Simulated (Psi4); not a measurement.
H₃OSi, charge -1, singlet, at a GFN2-xTB geometry (a state made from the parent by changing its charge) (a gas-phase anion, which may not be bound at this level); MP2/pcseg-1 in Psi4 1.11.

Here is a job for Psi4.
```
memory 2 GB

molecule {
-1 1
O     1.11329667   -0.00428073   -0.15043225
Si   -0.40739510    0.00156647    0.05504854
H    -1.09537136    1.34344815   -0.09927575
H    -0.89761417   -0.45334084    1.41538614
H    -1.20985646   -0.87779208   -0.88333201
}

set {
  basis pcseg-1
}

energy('mp2')
print_variables()
```

### Question
Write the output that Psi4 gives for this input, abridged.

### Answer

```
    SCF Algorithm Type (re)set to DF.

   => Loading Basis Set <=

    Name: PCSEG-1
    Role: ORBITAL
    Keyword: BASIS

         ---------------------------------------------------------
                                   SCF
               by Justin Turney, Rob Parrish, Andy Simmonett
                          and Daniel G. A. Smith
                              RHF Reference
         ---------------------------------------------------------

  ==> Geometry <==

    Molecular point group: c1
    Full point group: C1

    Geometry (in Angstrom), charge = -1, multiplicity = 1:

       Center              X                  Y                   Z               Mass
    ------------   -----------------  -----------------  -----------------  -----------------
         O            1.045598049762    -0.004020421130    -0.141284590512    15.994914619570
         SI          -0.475093720238     0.001826778870     0.064196199488    27.976926534650
         H           -1.163069980238     1.343708458870    -0.090128090512     1.007825032230
         H           -0.965312790238    -0.453080531130     1.424533799488     1.007825032230
         H           -1.277555080238    -0.877531771130    -0.874184350512     1.007825032230

  Running in c1 symmetry.

  Rotational constants: A =      3.00746  B =      0.54366  C =      0.54366 [cm^-1]
  Rotational constants: A =  90161.23968  B =  16298.61998  C =  16298.61997 [MHz]
  Nuclear repulsion =   58.865821792364727

  Charge       = -1
  Multiplicity = 1
  Electrons    = 26
  Nalpha       = 13
  Nbeta        = 13

  ==> Algorithm <==

  SCF Algorithm Type is DF.
  DIIS enabled.
  MOM disabled.
  Fractional occupation disabled.
  Guess Type is SAD.
  Energy threshold   = 1.00e-08
  Density threshold  = 1.00e-08
  Integral threshold = 1.00e-12

  ==> Primary Basis <==

  Basis Set: PCSEG-1
    Blend: PCSEG-1
    Number of shells: 23
    Number of basis functions: 47
    Number of Cartesian functions: 49
    Spherical Harmonics?: true
    Max angular momentum: 2

   => Loading Basis Set <=

    Name: (PCSEG-1 AUX)
    Role: JKFIT
    Keyword: DF_BASIS_SCF

  ==> Integral Setup <==

  SCF_SUBTYPE=INCORE selected. In-core MEM_DF algorithm will be used.
  Using in-core AOs.

  ==> MemDFJK: Density-Fitted J/K Matrices <==

    J tasked:                   Yes
    K tasked:                   Yes
    wK tasked:                   No
    Algorithm:                 Core
    Schwarz Cutoff:           1E-12
[...]
  @DF-RHF Final Energy:  -365.51472455939381
    Total Energy =                       -365.5147245593938123
[...]

  //>>>>>>>>>>>>>>>>>>>>>>>>>>>>>>>>>>>//
  //               DFMP2               //
  //<<<<<<<<<<<<<<<<<<<<<<<<<<<<<<<<<<<//

   => Loading Basis Set <=

    Name: (PCSEG-1 AUX)
    Role: RIFIT
    Keyword: DF_BASIS_MP2

	 --------------------------------------------------------
	                          DF-MP2
	      2nd-Order Density-Fitted Moller-Plesset Theory

	        Rob Parrish, Justin Turney, Andy Simmonett,
	           Ed Hohenstein, and C. David Sherrill
	 --------------------------------------------------------

   => Auxiliary Basis Set <=

  Basis Set: (PCSEG-1 AUX)
    Blend: DEF2-SVP-RI
    Number of shells: 54
    Number of basis functions: 152
    Number of Cartesian functions: 173
    Spherical Harmonics?: true
    Max angular momentum: 3

	 --------------------------------------------------------
	                 NBF =    47, NAUX =   152
	 --------------------------------------------------------
	   CLASS    FOCC     OCC    AOCC    AVIR     VIR    FVIR
	   PAIRS       0      13      13      34      34       0
	 --------------------------------------------------------

	-----------------------------------------------------------
	 ==================> DF-MP2 Energies <====================
	-----------------------------------------------------------
	 Reference Energy          =    -365.5147245593938123 [Eh]
	 Singles Energy            =      -0.0000000000000000 [Eh]
	 Same-Spin Energy          =      -0.0728953066259359 [Eh]
	 Opposite-Spin Energy      =      -0.2355291499702666 [Eh]
	 Correlation Energy        =      -0.3084244565962025 [Eh]
	 Total Energy              =    -365.8231490159899977 [Eh]
	-----------------------------------------------------------
	 ================> DF-SCS-MP2 Energies <==================
	-----------------------------------------------------------
	 SCS Same-Spin Scale       =       0.3333333333333333 [-]
	 SCS Opposite-Spin Scale   =       1.2000000000000000 [-]
	 SCS Same-Spin Energy      =      -0.0242984355419786 [Eh]
	 SCS Opposite-Spin Energy  =      -0.2826349799643199 [Eh]
	 SCS Correlation Energy    =      -0.3069334155062985 [Eh]
	 SCS Total Energy          =    -365.8216579749001198 [Eh]
	-----------------------------------------------------------

  Variable Map:
  ----------------------------------------------------------------------------
[...]
  Array Variable Map:
  ----------------------------------------------------------------------------
[...]
[...]
```
